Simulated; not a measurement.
Species: Tm19+. Configuration: [Kr] 4d10 4f4.

Method: scalar-relativistic Kohn-Sham, TASK exchange with Perdew-Wang LDA correlation, spin-polarised, spherical densities, finite nucleus; open shells are filled with parallel spins first (spin-orbit coupling, left out, can overturn this in heavy ions); meta-GGA in the generalised Kohn-Sham scheme; Fermi nuclear charge, rms radius 5.2256 fm; computed with a radial shooting solver on a logarithmic mesh with Libxc functionals.

Energy parts (eV):
| part | energy |
|---|---|
| total | -365529.04 |
| kinetic | 397518.86 |
| electron-nucleus | -872642.07 |
| Hartree | 116796.11 |
| exchange-correlation | -7201.94 |

Orbitals (lengths in bohr, moments of r in powers of bohr):
| orbital | occ. | eigenvalue (eV) | <r^2> |
|---|---|---|---|
| 1s up | 1 | -59865.13 | 0.0005493 |
| 1s down | 1 | -59865.16 | 0.0005493 |
| 2s up | 1 | -10549.69 | 0.008533 |
| 2s down | 1 | -10549.63 | 0.008532 |
| 2p up | 3 | -9372.712 | 0.006959 |
| 2p down | 3 | -9372.669 | 0.006959 |
| 3s up | 1 | -2776.587 | 0.05582 |
| 3s down | 1 | -2771.922 | 0.05569 |
| 3p up | 3 | -2418.849 | 0.05623 |
| 3p down | 3 | -2414.148 | 0.05608 |
| 3d up | 5 | -1975.453 | 0.04686 |
| 3d down | 5 | -1971.833 | 0.04667 |
| 4s up | 1 | -935.4201 | 0.2641 |
| 4s down | 1 | -927.4615 | 0.2648 |
| 4p up | 3 | -812.6043 | 0.2908 |
| 4p down | 3 | -804.8375 | 0.2917 |
| 4d up | 5 | -648.7167 | 0.3182 |
| 4d down | 5 | -640.8101 | 0.3193 |
| 4f up | 4 | -465.7556 | 0.3323 |

The highest occupied level is 4f up at -465.76 eV. The electron density at the nucleus is 1.005e+06 e/bohr^3 (large components only).

Empty levels of this run are not shown, since the potential may be unsettled where no density lies.

Run time: the run behind this needed 0.23 s on one thread (processor not recorded).
